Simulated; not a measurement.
Species: No2+. Configuration: [Xe] 4f14 5d10 5f14 6s1.75 6p6 6f0.25 (fractional occupations, a model configuration). Method: scalar-relativistic Kohn-Sham, SCAN, spin-polarised, spherical densities, finite nucleus; open shells are filled with parallel spins first (spin-orbit coupling, left out, can overturn this in heavy ions); meta-GGA in the generalised Kohn-Sham scheme; Fermi nuclear charge, rms radius 5.9 fm (estimated from 0.836 A^(1/3) + 0.57 fm); computed with a radial shooting solver on a logarithmic mesh with Libxc functionals.

X-ray form factor f0, the Fourier transform of the density (f0(0) = 100):

sin(theta)/lambda (1/angstrom),f0 (electrons)
0.05,98.918
0.1,96.242
0.15,92.397
0.2,87.775
0.25,82.849
0.3,77.978
0.4,69.148
0.5,61.842
0.6,55.855
0.8,46.679
1,40.006
1.25,33.764
1.5,28.773
2,21.000

Timing: the run behind this needed 0.34 s (wall time) on one thread (processor not recorded).
